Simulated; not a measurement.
Ideal-gas functions of AlBrH, SMILES `[AlH][Br]` radical at 400 K and 1 bar, from a frequency run at PBE0-D4/def2-TZVP.

Molar mass 107.89 g/mol, point group Cs (symmetry number 1), electronic degeneracy 2, moments of inertia 1.97, 110.263, 112.233 u Å². Harmonic wavenumbers (cm⁻¹, unscaled): 397, 541, 1820.

Use S(trans) = R[1.5 ln M + 2.5 ln T − 1.1517]; rotational temperatures θ = 24.2544 K / I; S(rot) = R[ln(√π/σ · √(T³/θAθBθC)) + 1.5]; for each mode x = 1.438777 ν̃/T, S = R[x/(eˣ − 1) − ln(1 − e⁻ˣ)] and H = RT x/(eˣ − 1); 1 cm⁻¹ = 0.0119627 kJ/mol; R = 8.31446 J/(mol·K).

Q: By hand: the entropy, in J/(mol·K).

A: Translation 173.3. Rotation: θ = 12.3119, 0.22, 0.2161 K, giving 94.2. Vibration, mode by mode: 6.02, 3.98, 0.09, in all 10.1. Electronic 5.8. Sum 283.4 J/(mol·K).

Q: By hand: H − E and G − E in kJ/mol, counted from the electronic energy.

A: Zero-point energy ½ × 2758 × 0.0119627 = 16.5; thermal vibration 2.6; translation, rotation and pV give 4 RT = 13.3. H − E = 32.4 kJ/mol, and G − E = 32.4 − 400 × 283.4/1000 = -81.0 kJ/mol.

Vibration gives 4 % of the entropy.

Wall times of runs on this molecule (3 atoms): PBE0-D4/def2-TZVP relaxation, 11 s; PBE0-D4/def2-TZVP vibrational analysis, 25 s. They ran on 2 threads (processor not recorded). The program was a development build.
